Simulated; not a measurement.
Consider the redistribution: `OC[SiH2][AsH2]` + `FB[SeH]` → `OC[SiH2][SeH]` + `FB[AsH2]`.

Calculated with an electronic-structure code (gas phase, PBE0-D4/def2-TZVP geometries, no zero-point term in ΔE). CCSD(T)/CBS adds triple-zeta CCSD(T) − MP2 to the extrapolated MP2 energy (def2 sets, frozen cores). DFT in def2-TZVPP. For As, Se outer-core shells are correlated without core-valence functions, which leaves a few kJ/mol of doubt a bond. Scalar relativity is left out up to krypton. One conformer a species, not always the lowest.

Problem. Is it downhill or uphill in electronic energy at CCSD(T)/CBS, and by how much? (Estimate.)

Solution. Computed: Uphill: ΔE = +7.2 kcal/mol.

Problem. What do these levels give: LDA (SPW92), PBE-D4, BHLYP-D4, PBE-QIDH, PBE, r2SCAN0, HF/def2-SVP, HF/def2-TZVPP, MP2/def2-TZVPP, CCSD/def2-TZVPP, SCS-MP2/def2-QZVPP, CCSD/CBS(def2)? (Estimate.)

Solution. Computed: LDA (SPW92) 9.2, PBE-D4 8.7, BHLYP-D4 7.1, PBE-QIDH 7.6, PBE 8.4, r2SCAN0 7.7, HF/def2-SVP 7.1, HF/def2-TZVPP 5.5, MP2/def2-TZVPP 7.8, CCSD/def2-TZVPP 7.4, SCS-MP2/def2-QZVPP 7.0, CCSD/CBS(def2) 6.8 kcal/mol.

Largest T1 diagnostic among the species: 0.013.

Leaving LDA and LC-ωPBE aside and taking each functional with its dispersion term where it has one, the values spread over 1.6 kcal/mol, from BHLYP-D4 to PBE-D4. LDA lies +0.7 kcal/mol from PBE without D4. At CCSD(T), def2-SVP lies +2.2 kcal/mol from the extrapolated value and def2-TZVPP +0.6 kcal/mol.

Wall times of runs on species here (5 to 11 atoms): PBE-D4/def2-TZVPP single point (4 runs), 1.4 to 2.8 s each; LC-wPBE/def2-TZVPP single point (3 runs), 1.4 to 3.8 s each; MP2/def2-QZVPP single point (4 runs), 8 to 25 s each; PBE0-D4/def2-TZVP vibrational analysis (4 runs), 41 s to 4.2 min each. They ran on 2 to 4 threads of Arm Neoverse V1 or Arm Neoverse V2 (where recorded). Some hosts were shared with other jobs. The program was a development build.
